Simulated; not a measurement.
Total energies of naphthyltetrahydrothiophenium nonaflate, `CCCCOc1ccc([S+]2CCCC2)c2ccccc12.O=S(=O)([O-])C(F)(F)C(F)(F)C(F)(F)C(F)(F)F` from the program at PBE0-D4/def2-SVP, gas phase (1 Eh = 27.2114 eV = 2625.5 kJ/mol). The reference geometry is relaxed at r2SCAN-D4/def2-SVP.

```
                state                       geometry  energy (Eh)
     charge 0 singlet                      reference  -2843.83999
     charge 1 doublet                      reference  -2843.55454
    charge -1 doublet                      reference  -2843.86291
    charge -1 doublet  relaxed at r2SCAN-D4/def2-SVP  -2843.87344
free C atom (triplet)                              –    -37.76066
free O atom (triplet)                              –    -74.92490
free S atom (triplet)                              –   -397.83788
free H atom (doublet)                              –     -0.50029
free F atom (doublet)                              –    -99.54906
```

Single mean-field runs in def2-SVP are fitted with def2-universal-jkfit.

**Question.** Work out the vertical ionisation energy to the doublet.

**Answer.** E(charge 1 doublet) − E(charge 0 singlet) = -2843.55454 − (-2843.83999) = 0.28545 Eh = 7.77 eV. For comparison, −ε of the highest occupied level is 6.45 eV at this level, 1.32 eV less.

**Question.** Work out the vertical electron affinity, to the doublet.

**Answer.** E(charge 0 singlet) − E(charge -1 doublet) = -2843.83999 − (-2843.86291) = 0.02292 Eh = 0.62 eV. The basis lacks diffuse functions, which makes affinities too small.

**Question.** Give the fundamental gap IE − EA, the Mulliken electronegativity (IE + EA)/2 and the hardness (IE − EA)/2.

**Answer.** From the values in Eh: IE − EA = 0.28545 − 0.02292 = 0.26253 Eh = 7.14 eV; (IE + EA)/2 = 4.20 eV; (IE − EA)/2 = 3.57 eV. The HOMO–LUMO gap of the same run is 4.59 eV, 2.55 eV smaller than the fundamental gap.

**Question.** How much does the charge -1 doublet relax, and what is the adiabatic electron affinity?

**Answer.** Relaxation: -2843.86291 − (-2843.87344) = 0.01053 Eh = 0.29 eV. Adiabatic electron affinity: 0.03345 Eh = 0.91 eV, without zero-point energy. 

**Question.** What is the binding energy per atom against free atoms?

**Answer.** Atoms: 22 × (-37.76066) + 4 × (-74.92490) + 2 × (-397.83788) + 23 × (-0.50029) + 9 × (-99.54906) = -2833.55809 Eh. Binding: -2833.55809 − (-2843.83999) = 10.28190 Eh = 279.78 eV, or 4.66 eV for each of 60 atoms (no zero-point energy, no counterpoise term).

At PBE0-D4/def2-SVP the highest occupied level of the charge -1 doublet lies above zero (up to 0.70 eV). By energy differences its removal costs 0.62 eV (vertical, to the charge 0 singlet, at PBE0-D4/def2-SVP); self-interaction error and the lack of diffuse functions both raise the level.

Run times: 4 timed runs behind this (PBE0-D4/def2-SVP single point; inputs of 60 atoms) needed 8.1 to 14 s of wall time each, on one NVIDIA H100 GPU, with 2 threads of AMD EPYC 7R13. Launch command: `dft run in.yaml --threads 2 --pin off --events-out ev --progress --plain --max-ram 20480MiB --backend cuda --devices 0, --max-vram 18GiB`. The hosts and some GPUs were shared, so the times are rough. The program was a development build.
